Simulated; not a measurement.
A set of 12 reactions (redistribution), with CCSD(T)/CBS values in kJ/mol:

```tsv
reaction	ΔE
`O[BH][GeH2][CH2]O` + `C=[C](N)[AlH2]` → `C=[C]([AlH2])BO` + `[NH2][GeH2][CH2]O`	-87.1
`C[Si](N)(F)Cl` + `CO[SiH](Cl)[GeH3]` → `CO[Si](C)(N)F` + `Cl[SiH](Cl)[GeH3]`	-10.4
`[BH2][GeH2][Cl]` + `[AlH2]/[N]=C\S` → `S/C=[N]/[GeH2][Cl]` + `[BH2][AlH2]`	102.3
`C[B](F)[SnH3]` + `B[N](C)[GeH3]` → `BN(C)B(C)F` + `[GeH3][SnH3]`	-153.4
`C[B](F)[SnH3]` + `CC[SiH2]C` → `CCB(C)F` + `C[SiH2][SnH3]`	-53.7
`[Br][Al]1[CH2][CH2]1` + `F[CH]([SiH3])[AlH][SiH3]` → `[SiH3][AlH][Al]1[CH2][CH2]1` + `FC([SiH3])Br`	161.6
`F[SiH](F)Br` + `N[SiH2][SiH2][SiH3]` → `N[SiH2][SiH](F)Br` + `F[SiH2][SiH3]`	39.8
`[F][GeH]([F])[Cl]` + `[CH3][Ga]([NH2])[NH2]` → `[CH3][GeH]([F])[F]` + `[NH2][Ga]([NH2])[Cl]`	-62.5
`N=CBO` + `N[SiH2][GeH3]` → `O[BH][GeH3]` + `N=C[SiH2]N`	50.2
`N=CBO` + `B[SiH2][SiH2]Cl` → `BBC=N` + `O[SiH2][SiH2]Cl`	68.1
`C#C[SiH](OC)OC` + `O[SiH2]I` → `CO[SiH](I)OC` + `C#C[SiH2]O`	-5.2
`BCC[SiH2]C` + `CBC=O` → `C[SiH2]C=O` + `BCCBC`	3.7
```

Program: an electronic-structure code. Geometries: PBE0-D4/def2-TZVP. ΔE: electronic, gas phase. CCSD(T)/CBS is the MP2 limit (def2-TZVPP, def2-QZVPP) plus CCSD(T) − MP2 in def2-TZVPP, frozen cores. This one scheme is used for every species. Double bonds are as drawn, so ΔE can hold a change between cis and trans. DFT in def2-TZVPP. B3LYP here is the variant with VWN-RPA as its local correlation; programs differ in this. Elements past krypton have def2 core potentials. For Br, Ga, Ge, I, Sn outer-core shells are correlated without core-valence functions, which leaves a few kJ/mol of doubt a bond. Scalar relativity is left out up to krypton. Each species was taken in one conformer, which may not be the lowest. Close contacts that the SMILES don't draw, and that count in the energies: Cl···B 2.28 Å in `B[SiH2][SiH2]Cl`.

(1) Give the mean, mean absolute and largest difference (level minus CCSD(T)/CBS, kJ/mol) for: r2SCAN-D4, PBE0-D4, B3LYP-D4, ωB97X-V, B2PLYP, PBE, r2SCAN, B3LYP, HF/def2-TZVPP, MP2/def2-TZVPP, SCS-MP2/def2-TZVPP, HF/def2-QZVPP, MP2/CBS(def2), CCSD/CBS(def2). (Estimate.)

The largest T1 diagnostic in the set is 0.017, for `[SiH3][AlH][Al]1[CH2][CH2]1` (customary mark 0.02).

CCSD(T)/CBS is a level of theory with its own doubt, and the functionals carry their triple-zeta basis error, so these figures describe this set and don't rank the functionals.

## Answers

(1) The program gave:
```tsv
level	mean	mean absolute	largest
r2SCAN-D4	0.0	4.1	10.8
PBE0-D4	0.4	4.5	14.1
B3LYP-D4	-0.4	3.6	-9.9
ωB97X-V	0.3	2.4	6.2
B2PLYP	-0.3	2.1	-7.6
PBE	0.4	6.8	-32.0
r2SCAN	-0.1	4.3	-11.2
B3LYP	-1.0	5.1	-15.8
HF/def2-TZVPP	-5.4	10.5	-50.2
MP2/def2-TZVPP	1.4	2.9	8.1
SCS-MP2/def2-TZVPP	0.1	2.7	-7.0
HF/def2-QZVPP	-5.4	10.6	-52.6
MP2/CBS(def2)	0.9	2.3	11.2
CCSD/CBS(def2)	-0.7	2.3	-10.0
```

Wall times of runs on species here (5 to 16 atoms): PBE0-D4/def2-TZVPP single point (46 runs), 0.65 to 14 s each on 2 to 4 threads, plus one NVIDIA H100 GPU for 3 of the runs; B3LYP-D4/def2-TZVPP single point (46 runs), 1 to 20 s each on 2 to 4 threads, plus one NVIDIA H100 GPU for 3 of the runs; wB97X-V/def2-TZVPP single point (46 runs), 2 to 38 s each on 2 to 4 threads, plus one NVIDIA H100 GPU for 3 of the runs; PBE0-D4/def2-TZVP relaxation (46 runs), 3.6 s to 2.2 min each on 2 to 4 threads, plus one NVIDIA H100 GPU for 5 of the runs; CCSD(T)/def2-TZVPP single point (46 runs), 2.7 s to 19 min each on 2 to 4 threads, plus one NVIDIA H100 GPU for 5 of the runs; CCSD(T)/def2-QZVPP single point, 3.7 min on 2 threads. They ran on various AMD EPYC, Arm Neoverse and Intel Xeon processors (where recorded). Some hosts and some GPUs were shared with other jobs. The program was a development build.
